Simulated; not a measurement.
Po I, configuration [Hg] 6p3.75 7p0.25 (fractional occupations, a model configuration). All-electron calculation, scalar-relativistic Kohn-Sham, r2SCAN, spin-unpolarised, spherical densities, finite nucleus; meta-GGA in the generalised Kohn-Sham scheme; Fermi nuclear charge, rms radius 5.5628 fm. Program: a radial shooting solver on a logarithmic mesh with Libxc functionals.

Unscreened Slater integrals over Kohn-Sham orbitals (cm^-1).

\begin{tabular}{lr}
integral & value \\ \hline
F0(7p,7p) & 13247 \\
F2(7p,7p) & 7265.3 \\
F0(7p,6p) & 16802 \\
F2(7p,6p) & 1389.6 \\
G0(7p,6p) & 152.22 \\
G2(7p,6p) & 187.60 \\
F0(7p,6s) & 16867 \\
G1(7p,6s) & 257.68 \\
F0(7p,5d) & 16943 \\
F2(7p,5d) & 407.42 \\
G1(7p,5d) & 72.287 \\
G3(7p,5d) & 65.392 \\
F0(6p,6p) & 72198 \\
F2(6p,6p) & 38605 \\
F0(6p,6s) & 81145 \\
G1(6p,6s) & 48814 \\
F0(6p,5d) & 90253 \\
F2(6p,5d) & 26803 \\
G1(6p,5d) & 9522.0 \\
G3(6p,5d) & 8190.6 \\
F0(6s,6s) & 95832 \\
F0(6s,5d) & 114420 \\
G2(6s,5d) & 22070 \\
F0(5d,5d) & 168820 \\
F2(5d,5d) & 88573 \\
F4(5d,5d) & 59407 \\
\end{tabular}

Derived for the open shells (J is the average intra-shell exchange parameter used in DFT+U). 6p: J = F2/5 = 7721 cm^-1. 7p: J = F2/5 = 1453 cm^-1.

Time and hardware: the run behind this took 0.22 s of wall time on one thread (processor not recorded).
